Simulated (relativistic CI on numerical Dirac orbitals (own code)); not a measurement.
## What each ingredient does to the levels of Fm²⁶⁺

Base calculation: Dirac-Coulomb-Breit CI, orbitals from a KLI potential per configuration, QED by a radiative potential, unscaled Slater integrals.

CI space (outside the closed core [Kr] 4d10 4f14): 5s²5p⁶5d⁶, 5s²5p⁶5d⁵5f, 5s²5p⁵5d⁷, 5s²5p⁴5d⁸, 5s²5p⁶5d⁵6s, 5s²5p⁶5d⁵5g, 5s5p⁶5d⁷, 5s²5p⁶5d⁵6p, 5s²5p⁶5d⁴5f6s, 5s²5p⁶5d⁴6s², 5p⁶5d⁸, 5s²5p⁶5d⁵6d, 5s²5p⁶5d⁵7s, 5s5p⁶5d⁶6s, 5s5p⁶5d⁵6s², 5p⁶5d⁷6s. Levels of other configurations are missing.

Variants: (1) Breit term removed; (2) one mean potential for all configurations. Shifts of the energy above 5s²5p⁶5d⁶ ³F4, in cm⁻¹, for the lowest level and the first level of each name with at least 55 % of one term (blank where a level changes its place among those of its configuration and J or its character, or is not in the variant):

```tsv
Level	Base	Δ(1)	Δ(2)
5s²5p⁶5d⁶ ³F4	0	0	0
5s²5p⁶5d⁶ ⁵D3	128011	+2272	-43
5s²5p⁶5d⁶ ³G5	152765	+2493	-52
5s²5p⁶5d⁶ ³H6	155575	+2650	-55
5s²5p⁶5d⁶ ³P1	192899	+2221	-50
5s²5p⁶5d⁶ ³F3	199755	+2320	-52
5s²5p⁶5d⁶ ⁵D2	269699	+4504	-84
5s²5p⁶5d⁶ ⁵D0	275284	+4414	-83
5s²5p⁶5d⁶ ³H5	297204	+4874	-97
5s²5p⁶5d⁶ ¹I6	307748	+5045	-102
5s²5p⁶5d⁶ ¹D2	388401	+4608	-99
5s²5p⁶5d⁶ ¹S0	423136	+4610	-99
5s²5p⁵5d⁷ ⁵G°6	1127253	+4737	-1183
5s²5p⁵5d⁷ ³P°0	1146312	+4327	-1190
```

At this charge energies of transitions that change n are usually good to better than 1 %, and those within a shell (Δn = 0) to a few per cent. Terms inside the open d or f shell come out 10 to 20 % too wide with unscaled integrals.

Ionisation energy from the two ground configurations alone: base 749.007 eV; Breit term removed 749.304 eV. The NIST ASD value (theoretical) is 749 eV.

LS names give the leading component of a level, which can be under half, so a name can repeat, a term be missing and a line seem to break the LS rules.

Time and hardware: 3 timed runs behind this took 2.8 to 4.2 s of wall time each, on one thread (processor not recorded).
